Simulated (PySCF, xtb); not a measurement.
In(H)2(Cl)(OMe2) (C2H8ClInO), SMILES COC.[Cl][InH2] (of its parts, which are bonded in the computed structure), neutral, multiplicity 1.

GFN2-xTB (xtb) at its own geometry gives an orbital gap of 5.68 eV and a dipole moment of 4.40 D.

The structure is a stationary point at PBE-D3(BJ)/def2-SVP. The def2 effective core potentials stand for the cores of In; spin–orbit coupling is left out.

Question: What does PBE/def2-TZVP in PySCF give? (The exact figures need the calculation; the answer reports its results.)

Answer: gap 5.03 eV (levels -6.36 and -1.33 eV), dipole 3.93 D.
